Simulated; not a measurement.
Valence configurations of Bh I (all share [Rn]). Calculated with a radial shooting solver on a logarithmic mesh with Libxc functionals: scalar-relativistic Kohn-Sham, LDA (Slater exchange, Perdew-Wang correlation), spin-unpolarised, spherical densities, point nucleus. Energies are relative to 5f14 6d5 7s2; eigenvalues in eV.

valence               E (eV)    e(5f)   e(6d)   e(7p)   e(7s)
5f14 6d5 7s2           0.000  -36.213  -4.610       -  -7.560
5f14 6d5 7s1.5 7p0.5   3.218  -37.296  -5.549  -1.777  -8.346
5f14 6d7               6.433  -34.010  -3.460       -       -
5f13.5 6d5 7s2 7p0.5  18.525  -40.827  -6.400  -1.830  -8.707
5f13 6d5 7s2 7p1      39.109  -45.543  -8.245  -2.346  -9.831
5f13 6d6 7s2          34.056  -41.810  -5.450       -  -7.795
5f13 6d7 7p1          43.090  -42.540  -6.539  -2.117       -
5f12 6d7 7s2          72.901  -47.463  -6.286       -  -7.997
5f13.5 6d5.5 7s2      16.433  -39.004  -5.031       -  -7.682
5f14 6d4 7s2 7p1       4.113  -39.758  -7.212  -2.319  -9.489

NIST lists [Rn] 5f14 6d5 7s2 as the ground configuration; this level of theory agrees among the configurations tried. The energies are those of spherical spin-averaged densities, not of single terms.

Cost: 10 timed runs behind this needed 0.23 to 0.24 s of wall time each (median 0.23 s), on one thread (processor not recorded).
